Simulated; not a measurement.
Reaction (ligand exchange at the Si–O bond): `CO[Si](Cl)(Cl)Cl` + `C=CS` → `C=CS[Si](Cl)(Cl)Cl` + CH₃OH

Isolated molecules relaxed with PBE0-D4/def2-TZVP; ΔE leaves out vibrations. CBS: MP2 limit from def2 TZ/QZ plus the TZ coupled-cluster correction, frozen cores. This one scheme is used for every species. Functionals use def2-TZVPP. One conformer a species, not always the lowest.

`CO[Si](Cl)(Cl)Cl`:

Z-matrix (Å, degrees):
```
C
O 1 1.417
H 1 1.093 2 110.9
H 1 1.093 2 110.8 3 -121.6
H 1 1.089 2 107.5 3 119.2
Si 2 1.608 1 126.0 3 60.4
Cl 6 2.017 2 107.3 1 -180.0
Cl 6 2.033 2 110.9 1 -59.9
Cl 6 2.033 2 110.9 1 59.9
```

`C=CS`:

Z-matrix (Å, degrees):
```
C
C 1 1.327
H 1 1.082 2 120.2
H 1 1.084 2 122.3 3 -180.0
S 2 1.751 1 123.6 3 179.8
H 2 1.084 1 120.9 3 -0.0
H 5 1.340 2 96.7 1 179.1
```

`C=CS[Si](Cl)(Cl)Cl`:

Cartesian coordinates in Å:
```
C 1.660 0.284 -0.215
C 0.832 0.272 -1.249
S -0.916 0.075 -1.310
Si -1.522 -0.306 0.673
Cl -3.527 -0.577 0.533
Cl -1.142 1.237 1.941
Cl -0.665 -1.972 1.460
H 2.721 0.419 -0.390
H 1.345 0.167 0.813
H 1.213 0.399 -2.258
```

CH₃OH:

```xyz
6

C     0.071   -0.304   -0.172
O     0.313    0.993    0.324
H     0.968   -0.614   -0.709
H    -0.773   -0.333   -0.872
H    -0.113   -1.030    0.630
H    -0.466    1.288    0.800
```

(1) Is it downhill or uphill in electronic energy at CCSD(T)/CBS, and by how much? (Estimate.)

(2) What do these levels give: PBE0-D4, B2PLYP, r2SCAN, PBE0, HF/def2-TZVPP, SCS-MP2/def2-TZVPP? (Estimate.)

Largest T1 diagnostic among the species: 0.012.

Answers

(1) The program gave: Uphill: ΔE = +14.0 kcal/mol.

(2) The program gave: PBE0-D4 11.8, B2PLYP 15.9, r2SCAN 14.6, PBE0 13.3, HF/def2-TZVPP 21.0, SCS-MP2/def2-TZVPP 15.2 kcal/mol.

The D4 term adds −2.8 kcal/mol with B3LYP and −1.6 kcal/mol with PBE0; it sums over pairs of atoms, weighted by their polarisabilities, and B3LYP, whose exchange is more repulsive, gets the larger term. From PBE to PBE0 (25 % exact exchange), in def2-TZVPP and without D4, ΔE moves by +1.1 kcal/mol. In def2-TZVPP, CCSD(T) changes the Hartree–Fock value by −6.0 kcal/mol (the triples alone add −1.3 kcal/mol) and MP2 changes it by −7.5 kcal/mol.

B3LYP here is the variant with VWN-RPA as its local correlation; programs differ in this.

Wall-clock times of runs on species here (6 to 10 atoms): PBE0-D4/def2-TZVPP single point (4 runs), 0.75 to 6 s each on 2 to 4 threads, plus one NVIDIA H100 GPU for one of the runs; CCSD(T)/def2-TZVPP single point (4 runs), 6 s to 4.5 min each on 2 to 4 threads, plus one NVIDIA H100 GPU for one of the runs; PBE0-D4/def2-TZVP relaxation (4 runs), 4.5 to 39 s each on 2 to 4 threads, plus one NVIDIA H100 GPU for one of the runs; PBE0-D4/def2-TZVP vibrational analysis (3 runs), 20 s to 3.6 min each on 2 to 4 threads. They ran on various AMD EPYC, Arm Neoverse and Intel Xeon processors (where recorded). Some hosts and some GPUs were shared, and the program was a development build.
